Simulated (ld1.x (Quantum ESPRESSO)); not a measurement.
**Pseudopotential generation for At (Z = 85): ultrasoft, LDA (PZ), fully relativistic.**

At, ultrasoft, made with ld1.x (Quantum ESPRESSO) 7.5 (LDA (PZ), fully relativistic). Core [Xe] 4f14, reference 5d10 6s1.5 6p5.5. Waves: 6s (bound): rcut 1.30, rcutus 1.75 bohr; 6s channel at 3.35 Ry: rcut 1.30, rcutus 1.75 bohr; 6p (bound): rcut 1.90, rcutus 2.55 bohr; 6p channel at 0.5 Ry: rcut 1.90, rcutus 2.55 bohr; 5d (bound): rcut 1.10, rcutus 1.40 bohr; 5d channel at -1.9 Ry: rcut 1.10, rcutus 1.40 bohr. Local part: all-electron potential smoothed inside 2.40 bohr (lloc = -1). Core correction: a·sin(br)/r model core inside 0.85 bohr. Augmentation charge: PSQ, inside the norm-conserving radii.

Open shells are filled in proportion to 2j + 1 (rel_dist='average').

All-electron outer shells of the reference configuration (LDA (PZ), scalar-relativistic, ld1.x):

```json
{"shell": "5s", "level (eV)": "-187.57", "outermost node (bohr)": "0.43", "outermost maximum (bohr)": "0.74"}
{"shell": "5p", "level (eV)": "-117.74", "outermost node (bohr)": "0.46", "outermost maximum (bohr)": "0.81"}
{"shell": "5d", "level (eV)": "-40.51", "outermost node (bohr)": "0.49", "outermost maximum (bohr)": "0.97"}
{"shell": "6s", "level (eV)": "-20.15", "outermost node (bohr)": "0.93", "outermost maximum (bohr)": "1.70"}
{"shell": "6p", "level (eV)": "-7.16", "outermost node (bohr)": "1.07", "outermost maximum (bohr)": "2.16"}
```

**Question.** Does the generator finish with these settings?

**Answer.** No. ld1.x (Quantum ESPRESSO) 7.5 stopped with "chargeps: negative rho": the spherical valence density built from the smooth waves and the augmentation charge turned negative at some radius.

Time and hardware: the run behind this lasted 0.19 s of wall time on one thread (processor not recorded).
